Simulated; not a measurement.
The same ligand exchange along the group F, Cl, Br.

Program: an electronic-structure code. Geometries: PBE0-D4/def2-TZVP. ΔE: electronic, gas phase. CCSD(T)/CBS is the MP2 limit (def2-TZVPP, def2-QZVPP) plus CCSD(T) − MP2 in def2-TZVPP, frozen cores. This one scheme is used for every species. DFT in def2-TZVPP. For Br outer-core shells are correlated without core-valence functions, which leaves a few kJ/mol of doubt a bond. Scalar relativity is left out up to krypton. Each species was taken in one conformer, which may not be the lowest.

```csv
reaction,MP2/CBS(def2) (eV),r2SCAN-D4 (eV),PBE0-D4 (eV),CCSD(T)/CBS(def2) (eV)
`CO[SiH](N)F` + silanol → `CO[SiH](N)O[SiH3]` + H–F,0.22,0.31,0.25,0.23
`CO[SiH](N)Cl` + silanol → `CO[SiH](N)O[SiH3]` + HCl,-0.20,-0.21,-0.18,-0.26
`CO[SiH](N)Br` + silanol → `CO[SiH](N)O[SiH3]` + HBr,-0.22,-0.27,-0.22,-0.29
```

Largest T1 diagnostic: 0.011, for `CO[SiH](N)O[SiH3]`.

Wall times of runs on species here: PBE0-D4/def2-TZVP relaxation (8 runs), 0.65 to 98 s each. They ran on 2 to 4 threads of AMD EPYC 7R13 or Arm Neoverse V1 (where recorded), plus one NVIDIA H100 GPU for 2 of the runs. Some shared hosts and GPUs; development build.
